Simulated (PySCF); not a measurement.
Output of ΔSCF core-hole calculations on `C#C[SiH2]SC`.

Computed with delta-SCF UKS SCAN, pcX-2 on the ionised atom, pcseg-1 elsewhere, spin-free X2C in PySCF. The program numbers atoms from 0. The cycles run on a coarse integration grid; for E(ground) and E(ion) the exchange–correlation energy is redone on a finer one, so they differ from the last cycle, and only they enter the binding energy.

Coordinates (Å, GFN2-xTB):
```
C      2.036508     1.462418    -0.480458
C      1.588526     0.413030    -0.099121
Si     0.802192    -1.147429     0.504021
S     -1.136149    -0.637333     1.292081
C     -1.854097     0.201828    -0.154161
H      2.445747     2.372975    -0.814096
H      1.511342    -1.716176     1.636312
H      0.616738    -2.041741    -0.637873
H     -1.222944     1.038883    -0.437268
H     -1.946776    -0.500041    -0.977681
H     -2.835661     0.556258     0.142279
```

```
ground state, core basis on atom 1 (C), 139 functions
  cycle   1  E = -807.05838717  |g| = 6.61e-02
  cycle   2  E = -807.05620710  |g| = 9.70e-02
  cycle   3  E = -807.05807579  |g| = 4.81e-02
  cycle   4  E = -807.05869362  |g| = 5.88e-03
  cycle   5  E = -807.05870695  |g| = 1.04e-03
  cycle   6  E = -807.05870599  |g| = 2.17e-04
  E(ground) = -807.10920267 Eh
hole in C 1s of atom 1
  cycle   1  E = -795.81357677  |g| = 1.51e+00
  cycle   2  E = -791.40965670  |g| = 2.70e+00
  cycle   3  E = -795.68228281  |g| = 9.51e-01
  cycle   4  E = -796.18525916  |g| = 6.61e-01
  ...
  cycle  11  E = -796.38986392  |g| = 3.38e-03
  cycle  12  E = -796.38987824  |g| = 1.13e-03
  cycle  13  E = -796.38988023  |g| = 4.38e-04
  E(ion) = -796.43915580 Eh   <S^2> = 0.8522   hole on atom = 1.000
```

Q: What is the C 1s binding energy of atom 1?

A: (-796.439156 − (-807.109203)) Eh × 27.2114 eV/Eh = 290.35 eV, for the alkyne carbon.

```
ground state, core basis on atom 4 (C), 139 functions
  cycle   1  E = -807.05412247  |g| = 6.27e-02
  cycle   2  E = -807.05372961  |g| = 4.69e-02
  cycle   3  E = -807.05416055  |g| = 2.69e-02
  cycle   4  E = -807.05437423  |g| = 2.71e-03
  cycle   5  E = -807.05437434  |g| = 5.56e-04
  cycle   6  E = -807.05437644  |g| = 2.36e-04
  E(ground) = -807.10398162 Eh
hole in C 1s of atom 4
  cycle   1  E = -795.77837577  |g| = 1.50e+00
  cycle   2  E = -794.46360983  |g| = 2.08e+00
  cycle   3  E = -796.21473468  |g| = 4.65e-01
  cycle   4  E = -796.29378056  |g| = 2.91e-01
  ...
  cycle   9  E = -796.35007195  |g| = 1.74e-03
  cycle  10  E = -796.35007616  |g| = 7.81e-04
  cycle  11  E = -796.35007642  |g| = 3.65e-04
  E(ion) = -796.40028550 Eh   <S^2> = 0.7730   hole on atom = 1.000
```

Q: What is the C 1s binding energy of atom 4?

A: (-796.400285 − (-807.103982)) Eh × 27.2114 eV/Eh = 291.26 eV, for the S-methyl carbon.

```
ground state, core basis on atom 3 (S), 150 functions
  cycle   1  E = -807.20196988  |g| = 4.05e-01
  cycle   2  E = -807.20181717  |g| = 4.60e-02
  cycle   3  E = -807.20096387  |g| = 7.08e-02
  cycle   4  E = -807.20234513  |g| = 1.81e-02
  cycle   5  E = -807.20240134  |g| = 1.06e-02
  cycle   6  E = -807.20243235  |g| = 1.14e-03
  cycle   7  E = -807.20243262  |g| = 1.86e-04
  E(ground) = -807.23793371 Eh
hole in S 1s of atom 3
  cycle   1  E = -714.97560480  |g| = 5.08e+00
  cycle   2  E = -713.14542878  |g| = 2.65e+00
  cycle   3  E = -699.25630517  |g| = 3.62e+00
  cycle   4  E = -716.13710948  |g| = 3.53e-01
  ...
  cycle   9  E = -716.20066965  |g| = 6.76e-03
  cycle  10  E = -716.20069237  |g| = 1.03e-03
  cycle  11  E = -716.20069261  |g| = 4.37e-04
  E(ion) = -716.22772392 Eh   <S^2> = 0.7515   hole on atom = 1.000
```

Q: What is the S 1s binding energy of atom 3?

A: (-716.227724 − (-807.237934)) Eh × 27.2114 eV/Eh = 2476.51 eV, for the sulfur bonded to C and Si.

```
ground state, core basis on atom 2 (Si), 150 functions
  cycle   1  E = -807.14953378  |g| = 2.88e-01
  cycle   2  E = -807.14810709  |g| = 8.53e-02
  cycle   3  E = -807.13896994  |g| = 1.98e-01
  cycle   4  E = -807.14983301  |g| = 1.70e-02
  cycle   5  E = -807.14988275  |g| = 3.74e-03
  cycle   6  E = -807.14988629  |g| = 5.72e-04
  cycle   7  E = -807.14988830  |g| = 2.03e-04
  E(ground) = -807.15824668 Eh
hole in Si 2p of atom 2
  cycle   1  E = -802.85227074  |g| = 1.24e+00
  cycle   2  E = -802.12363830  |g| = 1.50e+00
  cycle   3  E = -802.82478437  |g| = 7.64e-01
  cycle   4  E = -803.13596067  |g| = 2.96e-01
  ...
  cycle   9  E = -803.18328980  |g| = 1.16e-03
  cycle  10  E = -803.18329052  |g| = 5.50e-04
  cycle  11  E = -803.18329020  |g| = 1.78e-04
  E(ion) = -803.20405722 Eh   <S^2> = 0.7527   hole on atom = 1.003
```

Q: What energy does this spin-free Si 2p hole on atom 2 cost, and which doublet follows from it?

A: (-803.204057 − (-807.158247)) Eh × 27.2114 eV/Eh = 107.60 eV. With the spin–orbit matrix of the shell the program then gives 2p3/2 = 107.37 eV and 2p1/2 = 107.99 eV; their weighted mean, 107.58 eV, differs from that hole by -0.02 eV, as the three ground-state 2p orbitals of the atom aren't degenerate.

The ground state is recomputed for each atom, because the flexible core basis sits on the ionised atom alone; energies of different blocks can't be mixed. Spin contamination (⟨S²⟩ against 0.75 for a pure doublet) is marked for atom 1 (0.85), which makes this value less certain. Geometry: GFN2-xTB, one conformer, isolated molecule.

Shape of the structure used: `[CH:1]#[C:2][SiH2:3][S:4][CH3:5]`: C2–Si3–S4–C5 55°.
Labels such as C1 count atoms from 1, the log's own numbers from 0.
